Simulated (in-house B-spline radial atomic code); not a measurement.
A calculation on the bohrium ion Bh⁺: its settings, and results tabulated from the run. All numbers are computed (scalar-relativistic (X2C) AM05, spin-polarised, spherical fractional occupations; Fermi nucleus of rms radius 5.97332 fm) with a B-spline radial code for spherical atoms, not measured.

Command:
```bash
python run_scf.py task.json out
```
Settings (nuclear radius in fm, mass in u):
```
Z                107
configuration    [Rn] 5f14 6d4 7s2
hamiltonian      x2c
method           am05
spin_polarised   True
nucleus          fermi
rms_radius       5.97332
atomic_mass      270.13337
speed_of_light   137.035999084
```

Output (hartree, bohr):
```
 radial grid: 80 intervals, B-splines of order 8, outer radius 60 bohr

 iter        energy (Eh)    residual
    1      -41537.066103    2.72e+00
    2      -41541.498806    3.60e-01
    3      -41542.483471    1.04e-01
    4      -41542.544423    4.57e-02
    5      -41542.546072    1.44e-02
    6      -41542.547147    8.62e-03
    7      -41542.549246    1.56e-03
    8      -41542.549325    9.90e-05
    9      -41542.549326    1.01e-05
   10      -41542.549326    6.63e-07

 total energy                    -41542.54933
 kinetic                           56561.6279
 electron-nucleus                -112577.1788
 Hartree                           15105.4420
 exchange-correlation               -632.4405

 orbital      occ     eigenvalue          <r>       <r^2>       <1/r>       r_max
 1s up      1.000     -6201.1441   0.00966306 0.000140235     203.934    0.004799
 1s down    1.000     -6201.1442   0.00966306 0.000140235     203.934    0.004799
 2s up      1.000     -1233.8063    0.0436455  0.00233808     50.3773     0.03724
 2s down    1.000     -1233.8026    0.0436455  0.00233808     50.3774     0.03723
 2p up      3.000      -970.9277    0.0429865  0.00229269     30.6853     0.03273
 2p down    3.000      -970.9244    0.0429865  0.00229269     30.6854     0.03273
 3s up      1.000      -326.4682     0.115712   0.0155119     17.1033      0.1079
 3s down    1.000      -326.4667     0.115712   0.0155119     17.1033      0.1079
 3p up      3.000      -255.5638     0.122991   0.0176975     12.0031      0.1138
 3p down    3.000      -255.5624     0.122991   0.0176974     12.0031      0.1138
 3d up      5.000      -202.4774     0.114465    0.015312     10.4645     0.09447
 3d down    5.000      -202.4749     0.114465    0.015312     10.4645     0.09447
 4s up      1.000       -90.8035      0.24886   0.0701553     7.08942      0.2394
 4s down    1.000       -90.8006      0.24886   0.0701551     7.08936      0.2394
 4p up      3.000       -67.6587     0.273661   0.0852476     5.36645      0.2619
 4p down    3.000       -67.6559     0.273659   0.0852458     5.36645      0.2619
 4d up      5.000       -47.7472     0.284825    0.093315     4.68411      0.2664
 4d down    5.000       -47.7440     0.284821   0.0933117     4.68415      0.2664
 5s up      1.000       -22.5235     0.497182    0.276778     3.18472      0.4803
 5s down    1.000       -22.5172       0.4972    0.276799     3.18462      0.4803
 5p up      3.000       -14.8591     0.566068    0.360039     2.49469      0.5404
 5p down    3.000       -14.8535     0.566083    0.360042     2.49449      0.5405
 4f up      7.000       -29.4131     0.272391   0.0857487     4.30871      0.2252
 4f down    7.000       -29.4101     0.272383   0.0857433      4.3088      0.2252
 5d up      5.000        -7.8530     0.650219    0.479788     2.07061      0.6016
 5d down    5.000        -7.8472     0.649958     0.47928     2.07106      0.6017
 6s up      1.000        -3.9170      1.05735     1.24753     1.33296      0.9791
 6s down    1.000        -3.8845       1.0517     1.23362     1.34163      0.9769
 6p up      3.000        -2.0127      1.32173     1.96155    0.994156       1.183
 6p down    3.000        -1.9495      1.30923     1.92504       1.006       1.176
 5f up      7.000        -1.6714     0.834425    0.823216     1.57075      0.6881
 5f down    7.000        -1.6552     0.828518    0.809312     1.57879      0.6876
 6d up      4.000        -0.5109      2.03337     4.78678    0.628633       1.644
 7s up      1.000        -0.5755       2.6535     7.88321    0.483388       2.346
 7s down    1.000        -0.5020      2.77129     8.63784    0.460446       2.404
```

Time taken, with all properties: 0.36 s on 1 thread of Intel(R) Xeon(R) 6975P-C, on a shared host.

One-electron X2C: radii and densities carry no picture-change correction, so inner-shell <1/r> comes out high (for 1s by about 2 % at Z = 33, 5 % at 54, 10 % at 75, 30 % at 118) and <r> low.
